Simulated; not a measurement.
A set of 12 reactions (isomerisation), with CCSD(T)/CBS values in kJ/mol:

```csv
reaction,ΔE
`C[AsH]C[SiH3]` → `CC[AsH][SiH3]`,-9.4
`S[SiH]1CC1` → `C[Si]SC`,-10.7
`C=C=NB(C)C` → `C=CB(C)C=N`,108.6
`C[CH]1[SiH2][GaH]1` → `[SiH3][Ga]1[CH2][CH2]1`,-35.8
`[CH3][SnH2][F]` → `F[CH2][SnH3]`,185.3
`C=C[SiH2][AlH2]` → `[AlH2][CH]1C[SiH2]1`,4.0
`C[SiH]1[SiH2]B1[SiH3]` → `B[SiH]1C[SiH2][SiH2]1`,-79.3
`N=CCO` → `C1NCO1`,97.5
`[SeH]C1CC=N1` → `CC([SeH])=C=N`,-21.5
`Cc1ccc2ncccc2c1` → `Cc1cccc2cccnc12`,-2.2
`O[SiH2]S[SiH2]F` → `O[SiH](F)[SiH2]S`,66.0
`OC1(F)N[SiH2]1` → `C=N[SiH](O)F`,-434.3
```

Calculated with an electronic-structure code (gas phase, PBE0-D4/def2-TZVP geometries, no zero-point term in ΔE). CCSD(T)/CBS adds triple-zeta CCSD(T) − MP2 to the extrapolated MP2 energy (def2 sets, frozen cores). This one scheme is used for every species. DFT in def2-TZVPP. Elements past krypton have def2 core potentials. For As, Ga, Se, Sn outer-core shells are correlated without core-valence functions, which leaves a few kJ/mol of doubt a bond. Scalar relativity is left out up to krypton. Each species was taken in one conformer, which may not be the lowest.

Problem. Give the mean, mean absolute and largest difference (level minus CCSD(T)/CBS, kJ/mol) for: PBE-D4, PBE0-D4, ωB97X-V, ωB97M-V, B2PLYP, r2SCAN, PBE0, HF/def2-TZVPP, SCS-MP2/def2-TZVPP, CCSD/def2-TZVPP, MP2/def2-QZVPP, SCS-MP2/def2-QZVPP, MP2/CBS(def2), CCSD/CBS(def2). (Estimate.)

Solution. The calculation gave: 
```csv
level,mean,mean absolute,largest
PBE-D4,-0.3,15.1,57.5
PBE0-D4,0.5,12.7,43.9
ωB97X-V,2.3,10.5,29.0
ωB97M-V,-0.3,7.3,20.7
B2PLYP,0.3,6.0,-20.6
r2SCAN,1.5,11.1,34.7
PBE0,1.2,12.8,44.0
HF/def2-TZVPP,1.5,13.6,-39.4
SCS-MP2/def2-TZVPP,1.7,5.7,11.7
CCSD/def2-TZVPP,0.5,4.2,12.3
MP2/def2-QZVPP,2.5,7.6,-19.7
SCS-MP2/def2-QZVPP,1.8,5.6,-13.5
MP2/CBS(def2),2.3,7.5,-20.4
CCSD/CBS(def2),0.3,1.8,-6.0
```

The largest T1 diagnostic in the set is 0.016, for `[SiH3][Ga]1[CH2][CH2]1` (customary mark 0.02).

CCSD(T)/CBS is a level of theory with its own doubt, and the functionals carry their triple-zeta basis error, so these figures describe this set and don't rank the functionals.

Wall-clock times of runs on species here (8 to 20 atoms): PBE-D4/def2-TZVPP single point (24 runs), 1.4 to 6 s each on 2 to 4 threads, plus one NVIDIA H100 GPU for 2 of the runs; B97M-V/def2-TZVPP single point (16 runs), 5.5 to 17 s each on 2 to 4 threads, plus one NVIDIA H100 GPU for 2 of the runs; MP2/def2-QZVPP single point (23 runs), 8.6 to 48 s each on 2 to 4 threads, plus one NVIDIA H100 GPU for 2 of the runs; PBE0-D4/def2-TZVP vibrational analysis (14 runs), 65 s to 5.1 min each on 2 to 4 threads. They ran on various AMD EPYC, Arm Neoverse and Intel Xeon processors (where recorded). Some hosts and some GPUs were shared, and the program was a development build.
